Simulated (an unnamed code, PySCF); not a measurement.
System: H4O2, net charge 1, doublet state. It need not be the lowest isomer of its formula. 
Structure (B3LYP-D3(BJ)/def2-TZVP (unnamed code) minimum search):
```xyz
6

O     -1.0575    -0.0159    -0.0537
H     -1.2604     0.8555     0.3472
H     -1.1532    -0.6776     0.6637
O      1.0573    -0.0256     0.0537
H      1.2682     0.8434    -0.3482
H      1.1469    -0.6890    -0.6629
```
Charge +1, spin multiplicity 2.

Total electronic energies in hartree. Cores are frozen in the correlated levels unless marked. Open shells are spin-unrestricted. No spin-orbit coupling. Non-relativistic. CBS(X,Y): correlation extrapolated as X^-3; Hartree-Fock from the larger set. [CCSD(T)-MP2]/basis is that difference in the basis named. The program attaches cautions to a run behind CCSD(T)/aug-cc-pVDZ: other roots. The program attaches cautions to a run behind RI-MP2/CBS(cc-pVTZ,cc-pVQZ)+[CCSD(T)-MP2]/cc-pVDZ: other roots.

The Hartree-Fock reference is unstable (checked in the largest basis), which strains HF and MP2. 

```json
[
 {"level": "B3LYP/def2-TZVPD", "program": "unnamed code", "energy (Eh)": "-152.54764"},
 {"level": "BHLYP-D4/def2-TZVPD", "program": "unnamed code + dftd4", "energy (Eh)": "-152.45582"},
 {"level": "PW6B95/def2-TZVPD", "program": "PySCF", "energy (Eh)": "-152.70163"},
 {"level": "wB97M-V/def2-TZVPD", "program": "unnamed code", "energy (Eh)": "-152.47802"},
 {"level": "RPA@PBE/cc-pVTZ", "program": "unnamed code", "energy (Eh)": "-152.52213"},
 {"level": "RPA@PBE/cc-pVQZ", "program": "unnamed code", "energy (Eh)": "-152.60118"},
 {"level": "RI-MP2/aug-cc-pVTZ", "program": "unnamed code", "energy (Eh)": "-152.24922"},
 {"level": "CCSD(T)/aug-cc-pVDZ", "program": "unnamed code", "energy (Eh)": "-152.15367"},
 {"level": "RI-MP2/CBS(cc-pVTZ,cc-pVQZ)+[CCSD(T)-MP2]/cc-pVDZ", "program": "unnamed code", "energy (Eh)": "-152.3429"}
]
```

Totals of different functionals don't rank their quality; only differences between species are comparable.
